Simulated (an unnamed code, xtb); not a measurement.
# CHLiS2: which of two structures lies lower

We compare I, a singlet given by its coordinates, with II, `[Li][S]C=S`, a singlet. Both are isolated molecules in the gas phase, relaxed with B3LYP/6-31G*; the shapes shown needn't be the lowest conformers.

I (Å):

```tsv
atom	x (Å)	y (Å)	z (Å)
C	0.9303	2.2635	-1.2761
Li	-0.9600	2.7187	0.2633
S	-0.6232	2.0653	-1.9367
S	1.3592	2.7325	0.3003
H	1.7635	2.0628	-1.9546
```

Close contacts (Å): C1–S3 1.70, C1–S4 1.70, Li2–S3 2.32, Li2–S4 2.32, C1–H5 1.09.

II (Å):

```yaml
atoms:
  - { symbol: C, position_ang: [0.3674, 0.0667, 0.1676] }
  - { symbol: Li, position_ang: [-2.6149, 0.4083, 0.1679] }
  - { symbol: S, position_ang: [1.9992, -0.0619, 0.0160] }
  - { symbol: S, position_ang: [-0.7615, 0.6578, -1.0214] }
  - { symbol: H, position_ang: [-0.0797, -0.2517, 1.1202] }
```

Question: Estimate E(II) − E(I) at the level CCSD(T)/def2-TZVPP.

Answer: Calculated at CCSD(T)/def2-TZVPP: E(II) − E(I) = +24.3 kcal/mol, so structure I lies lower.

How the difference moves with the method:

```tsv
level	geometry	E(II) − E(I) (kcal/mol)	departure from the last row (kcal/mol)	job, with rough time for the two
GFN2-xTB	GFN2-xTB	+19.8	−4.5	optimisation
HF/STO-3G	GFN2-xTB	+50.7	+26.4	single point, 0.72 s
r2SCAN-D4/def2-SVP	GFN2-xTB	+25.8	+1.5	single point, 3.7 s
B3LYP/6-31G*	B3LYP/6-31G*	+25.2	+0.9	optimisation, 34 s
HF/def2-TZVPP	B3LYP/6-31G*	+24.8	+0.5	part of the CCSD(T) run
MP2/def2-TZVPP	B3LYP/6-31G*	+24.1	−0.2	part of the CCSD(T) run
CCSD(T)/def2-TZVPP	B3LYP/6-31G*	+24.3		single point, 38 s
```

None of the levels shown reverses the order. The largest departure from CCSD(T)/def2-TZVPP is that of HF/STO-3G, 26.4 kcal/mol.

With harmonic frequencies from B3LYP/6-31G* (ideal gas, rigid rotor, one conformer each, 298.15 K, 1 atm): on the last row, ΔE + ΔZPE = +23.6, ΔH = +24.0, ΔG = +22.2 kcal/mol.

The T1 diagnostic of structure I is large, so the coupled-cluster value is less sure. The correlated steps freeze 11 core orbitals; the last core shell of Li is correlated, in a basis made for valence electrons. Run with the unnamed code, xtb 6.7.1; the last row on 1 thread of Arm Neoverse V2 on a shared host.

Wall time of the runs with 5 atoms in the input: unnamed code (10 runs), 0.12 to 43 s each. They ran on one thread of Arm Neoverse V2. The machines were shared, so the times are rough. The unnamed code was a development build.
